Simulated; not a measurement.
Geometry (Å), basis def2-TZVPD:
```xyz
1

B      0.00000     0.00000     0.00000
```

Output of a run of the program:

```
Functional definition: CAM-B3LYP
integrals: 0.00 GiB planned
165 factors; their error is unknown
integrals: 0.03 GiB planned
61 factors; integrals over basis functions are off by at most 1.2e-4 eV
mean field: 0.07 GiB planned
mean field evaluation 1: about -669.7602 eV, gradient 7.8e0 eV
mean field evaluation 2: about -670.4812 eV, gradient 4.7e0 eV
mean field evaluation 4: about -670.6634 eV, gradient 1.1e-1 eV
mean field evaluation 8: about -670.6638 eV, gradient 4.7e-3 eV
mean field evaluation 16: about -669.7776 eV, gradient 4.0e0 eV
mean field evaluation 32: about -669.1899 eV, gradient 4.0e-5 eV
mean field -670.66378045 eV, -24.6464393395 hartree, gradient 5.5e-5 eV, S^2 2.004895; 4 other end points of the search recorded, 0 dependent functions left out
reference -670.66384610 eV, -24.6464417519 hartree; 4, 2 occupied and 33, 35 virtual orbitals, 165 factors
Total energy: -670.66384610 eV, -24.6464417519 hartree
```

### Question
Write an input that produces this run.

### Answer
One answer among several that fit: 
Input:
```yaml
crystal:
  periodic: [false, false, false]
  atoms:
    - {symbol: B, position_ang: [0.00000000, 0.00000000, 0.00000000]}
basis:
  gaussian:
    orbitals: def2-TZVPD
hamiltonian:
  xc: {name: CAM-B3LYP}
total_charge: -1
magnetization: {spin_polarized: true, initial_magnetization: 2}
scf: {lower_state_search: full}
```
